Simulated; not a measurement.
All-electron atom: Np IV in [Rn] 5f2 7s1.5 7p0.5 (fractional occupations, a model configuration).

Calculated with a radial shooting solver on a logarithmic mesh with Libxc functionals: scalar-relativistic Kohn-Sham, r2SCAN, spin-polarised, spherical densities, finite nucleus; open shells are filled with parallel spins first (spin-orbit coupling, left out, can overturn this in heavy ions); meta-GGA in the generalised Kohn-Sham scheme; Fermi nuclear charge, rms radius 5.7436 fm.

Energy parts (eV):
| part | energy |
|---|---|
| total | -782316.14 |
| kinetic | 923053.55 |
| electron-nucleus | -1979466.42 |
| Hartree | 287154.07 |
| exchange-correlation | -13057.34 |

Orbitals (lengths in bohr, moments of r in powers of bohr; <r^-3> diverges for s and p1/2; r(max) is where P^2 peaks):
orbital  occ.  eigenvalue (eV)      <r^2>    r(max)  <r^-3>      <r>
1s up       1        -119196.8  0.0002541  0.007970       -  0.01344
1s down     1        -119196.8  0.0002541  0.007970       -  0.01344
2s up       1        -22450.32   0.003788   0.04750       -  0.05639
2s down     1        -22450.32   0.003788   0.04750       -  0.05639
2p up       3        -18597.06   0.003406   0.04070   49760  0.05269
2p down     3        -18597.05   0.003406   0.04070   49760  0.05269
3s up       1        -5734.952    0.02423    0.1345       -   0.1454
3s down     1        -5734.617    0.02423    0.1344       -   0.1454
3p up       3        -4664.255    0.02610    0.1375   12150   0.1499
3p down     3        -4663.907    0.02609    0.1375   12150   0.1499
3d up       5        -3745.851    0.02178    0.1126    1333   0.1365
3d down     5        -3745.586    0.02178    0.1126    1333   0.1365
4s up       1        -1510.116     0.1116    0.2993       -   0.3146
4s down     1        -1509.939     0.1116    0.2994       -   0.3146
4p up       3        -1159.178     0.1304    0.3202    3212   0.3390
4p down     3        -1159.052     0.1304    0.3202    3211   0.3390
4d up       5        -808.7120     0.1423    0.3232   322.4   0.3518
4d down     5        -808.5587     0.1423    0.3233   322.3   0.3518
4f up       7        -439.9459     0.1411    0.2809   72.21   0.3474
4f down     7        -439.6473     0.1410    0.2810   72.20   0.3473
5s up       1        -369.8145     0.4781    0.6217       -   0.6543
5s down     1        -368.8054     0.4767    0.6211       -   0.6533
5p up       3        -260.8589     0.6054    0.6898   763.1   0.7348
5p down     3        -259.4565     0.6031    0.6888   767.8   0.7334
5d up       5        -145.5502     0.8303    0.7764   63.76   0.8558
5d down     5        -143.7621     0.8279    0.7751   64.25   0.8543
6s up       1         -85.9179      2.165     1.301       -    1.394
6s down     1         -84.4128      2.197     1.305       -    1.405
6p up       3         -57.0553      3.090     1.522   146.8    1.662
6p down     3         -56.0171      3.120     1.529   142.9    1.672
5f up       2         -39.8821      1.785    0.9867   7.581    1.229
5f down     0         -37.9676      1.815    0.9849   7.543    1.237
7s up       1         -26.7541      10.43     2.878       -    3.071
7s down   0.5         -25.1175      10.46     2.894       -    3.073
7p up     0.5         -19.6306      14.53     3.430   30.40    3.626
7p down     0         -17.9483      14.36     3.482   30.03    3.611

The highest occupied level is 7p up at -19.631 eV. The configuration is held as typed, so some empty levels lie below it. The density falls to 0.001 e/bohr^3 at r = 4.60 bohr. Summed over all electrons, <r^2> = 67.21 bohr^2, which gives a Langevin (diamagnetic) susceptibility term of -53.2 x 10^-6 cm^3/mol.

Run on one thread of a shared host, so times are rough (Arm Neoverse N1): 0.42 s of CPU time, 0.42 s wall, 12 iterations on 2297 mesh points.
